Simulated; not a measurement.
## Molecular dynamics of F2GeH2

Input file:

```yaml
crystal:
  periodic: [false, false, false]
  atoms:
    - { symbol: Ge, position_ang: [0.066989, 0.0, 0.047519] }
    - { symbol: H, position_ang: [-0.063542, 0.0, 1.57382] }
    - { symbol: H, position_ang: [1.462586, 0.0, -0.584092] }
    - { symbol: F, position_ang: [-0.793516, 1.379687, -0.561123] }
    - { symbol: F, position_ang: [-0.793516, -1.379687, -0.561123] }
basis:
  gaussian: { orbitals: def2-SVP }
hamiltonian:
  xc: b3lyp
md:
  timestep: 3.0
  n_steps: 40
  ensemble: nvt_langevin
  temperature: 3000.0
  initial_velocities: maxwell_boltzmann
  seed: 828107
  friction: 0.05
```

Launched with:

```bash
$ dft run input.yaml --threads 1 --pin off --max-ram 2048MiB --backend cpu --events-out ev --progress --plain --runs-dir out
```

It starts from a relaxed structure.

Output, in part (step lines, the closing report, with atoms numbered from 0):

```
md step     0: t =     0.00 fs  T =  2400.0 K  F+E_penalty+E_count = -61976.02460098 eV  E_kin = 1.551120 eV  (25 SCF iters)
md step     1: t =     3.00 fs  T =  2379.2 K  F+E_penalty+E_count = -61975.62533107 eV  E_kin = 1.537689 eV  (27 SCF iters)
md step     2: t =     6.00 fs  T =  2504.3 K  F+E_penalty+E_count = -61975.60527464 eV  E_kin = 1.618507 eV  (25 SCF iters)
md step     3: t =     9.00 fs  T =  1838.9 K  F+E_penalty+E_count = -61975.39065484 eV  E_kin = 1.188489 eV  (27 SCF iters)
md step     4: t =    12.00 fs  T =  1692.0 K  F+E_penalty+E_count = -61975.05194890 eV  E_kin = 1.093559 eV  (24 SCF iters)
md step     5: t =    15.00 fs  T =  2085.6 K  F+E_penalty+E_count = -61975.01846243 eV  E_kin = 1.347944 eV  (25 SCF iters)
md step     6: t =    18.00 fs  T =  2612.8 K  F+E_penalty+E_count = -61975.60404420 eV  E_kin = 1.688659 eV  (27 SCF iters)
md step     7: t =    21.00 fs  T =  3481.7 K  F+E_penalty+E_count = -61975.49272698 eV  E_kin = 2.250248 eV  (27 SCF iters)
md step     8: t =    24.00 fs  T =  1895.0 K  F+E_penalty+E_count = -61975.22412854 eV  E_kin = 1.224718 eV  (27 SCF iters)
md step     9: t =    27.00 fs  T =  1755.4 K  F+E_penalty+E_count = -61975.26691333 eV  E_kin = 1.134532 eV  (27 SCF iters)
md step    10: t =    30.00 fs  T =  1657.3 K  F+E_penalty+E_count = -61974.93766177 eV  E_kin = 1.071093 eV  (28 SCF iters)
md step    11: t =    33.00 fs  T =  1557.1 K  F+E_penalty+E_count = -61975.22935678 eV  E_kin = 1.006378 eV  (27 SCF iters)
md step    12: t =    36.00 fs  T =  1429.3 K  F+E_penalty+E_count = -61975.48245652 eV  E_kin = 0.923783 eV  (27 SCF iters)
md step    13: t =    39.00 fs  T =  2041.7 K  F+E_penalty+E_count = -61975.51797456 eV  E_kin = 1.319577 eV  (24 SCF iters)
md step    14: t =    42.00 fs  T =  1934.1 K  F+E_penalty+E_count = -61975.42479456 eV  E_kin = 1.250040 eV  (26 SCF iters)
md step    15: t =    45.00 fs  T =  1764.9 K  F+E_penalty+E_count = -61975.37544322 eV  E_kin = 1.140626 eV  (27 SCF iters)
md step    16: t =    48.00 fs  T =  1880.3 K  F+E_penalty+E_count = -61975.34758711 eV  E_kin = 1.215239 eV  (27 SCF iters)
md step    17: t =    51.00 fs  T =  1740.9 K  F+E_penalty+E_count = -61975.37094737 eV  E_kin = 1.125119 eV  (24 SCF iters)
md step    18: t =    54.00 fs  T =  1447.8 K  F+E_penalty+E_count = -61975.42997869 eV  E_kin = 0.935694 eV  (27 SCF iters)
md step    19: t =    57.00 fs  T =  1073.1 K  F+E_penalty+E_count = -61975.37522459 eV  E_kin = 0.693531 eV  (24 SCF iters)
md step    20: t =    60.00 fs  T =  1483.9 K  F+E_penalty+E_count = -61975.33386911 eV  E_kin = 0.959048 eV  (26 SCF iters)
md step    21: t =    63.00 fs  T =  1485.2 K  F+E_penalty+E_count = -61975.39591731 eV  E_kin = 0.959879 eV  (25 SCF iters)
md step    22: t =    66.00 fs  T =  1878.5 K  F+E_penalty+E_count = -61975.62978849 eV  E_kin = 1.214067 eV  (28 SCF iters)
md step    23: t =    69.00 fs  T =  2210.7 K  F+E_penalty+E_count = -61975.54533498 eV  E_kin = 1.428776 eV  (27 SCF iters)
md step    24: t =    72.00 fs  T =  3216.0 K  F+E_penalty+E_count = -61975.50144746 eV  E_kin = 2.078528 eV  (29 SCF iters)
md step    25: t =    75.00 fs  T =  1517.8 K  F+E_penalty+E_count = -61975.02896346 eV  E_kin = 0.980946 eV  (28 SCF iters)
md step    26: t =    78.00 fs  T =  1914.5 K  F+E_penalty+E_count = -61975.01697142 eV  E_kin = 1.237331 eV  (26 SCF iters)
md step    27: t =    81.00 fs  T =  1905.2 K  F+E_penalty+E_count = -61975.03607384 eV  E_kin = 1.231315 eV  (29 SCF iters)
md step    28: t =    84.00 fs  T =  2256.5 K  F+E_penalty+E_count = -61975.19702356 eV  E_kin = 1.458347 eV  (28 SCF iters)
md step    29: t =    87.00 fs  T =  1879.9 K  F+E_penalty+E_count = -61975.36930158 eV  E_kin = 1.215002 eV  (27 SCF iters)
md step    30: t =    90.00 fs  T =  1871.7 K  F+E_penalty+E_count = -61975.45102525 eV  E_kin = 1.209668 eV  (28 SCF iters)
md step    31: t =    93.00 fs  T =  1867.3 K  F+E_penalty+E_count = -61975.34881060 eV  E_kin = 1.206866 eV  (27 SCF iters)
md step    32: t =    96.00 fs  T =  2566.9 K  F+E_penalty+E_count = -61975.10464361 eV  E_kin = 1.658957 eV  (27 SCF iters)
md step    33: t =    99.00 fs  T =  4013.3 K  F+E_penalty+E_count = -61975.48592918 eV  E_kin = 2.593785 eV  (29 SCF iters)
md step    34: t =   102.00 fs  T =  1536.9 K  F+E_penalty+E_count = -61974.25731039 eV  E_kin = 0.993328 eV  (53 SCF iters)
md step    35: t =   105.00 fs  T =  3206.5 K  F+E_penalty+E_count = -61974.68380058 eV  E_kin = 2.072382 eV  (31 SCF iters)
md step    36: t =   108.00 fs  T =  2514.7 K  F+E_penalty+E_count = -61974.07217098 eV  E_kin = 1.625236 eV  (28 SCF iters)
md step    37: t =   111.00 fs  T =  2429.4 K  F+E_penalty+E_count = -61974.08486332 eV  E_kin = 1.570115 eV  (25 SCF iters)
md step    38: t =   114.00 fs  T =  4435.1 K  F+E_penalty+E_count = -61974.95606011 eV  E_kin = 2.866420 eV  (29 SCF iters)
md step    39: t =   117.00 fs  T =  3567.7 K  F+E_penalty+E_count = -61974.38066258 eV  E_kin = 2.305778 eV  (33 SCF iters)
md step    40: t =   120.00 fs  T =  4284.5 K  F+E_penalty+E_count = -61974.77077402 eV  E_kin = 2.769073 eV  (26 SCF iters)
Total energy: -61974.77096434 eV, -2277.5308249311 hartree
Atom 0 at     0.007150     0.011916     0.433432 Å, force    -1.358824    -1.838214    -2.283866 eV/Å
Atom 1 at    -0.970093    -0.400660     1.671212 Å, force     1.045218    -0.062698    -0.986404 eV/Å
Atom 2 at     1.654281     0.076989     0.669778 Å, force    -1.741462     0.060788    -0.467413 eV/Å
Atom 3 at    -0.851513     1.454942    -0.066912 Å, force     0.849386    -0.121938     0.150618 eV/Å
Atom 4 at    -0.446650    -1.070802    -1.242178 Å, force     1.205682     1.962063     3.587064 eV/Å
Dipole moment:     0.438054     0.003284     0.685457 e Å
```

All steps were run. The mean temperature of the second half is 17 % below the set value. A step of 3 fs is long for free X–H stretches (periods near 10 fs) and can bias their spread and the temperature. A run of 0.12 ps of so small a system gives no equilibrium averages.

The same pairs are bonded in the first frame and the last. Pairs count as bonded within 1.25 times the sum of covalent radii (0.12 Å more for H–H).

Last frame:

```xyz
5
Properties=species:S:1:pos:R:3
Ge 0.007 0.012 0.433
H -0.970 -0.401 1.671
H 1.654 0.077 0.670
F -0.852 1.455 -0.067
F -0.447 -1.071 -1.242
```

The run took 86 s on 1 thread of Arm Neoverse V1, with other jobs on the host, peak memory 0.13 GiB.
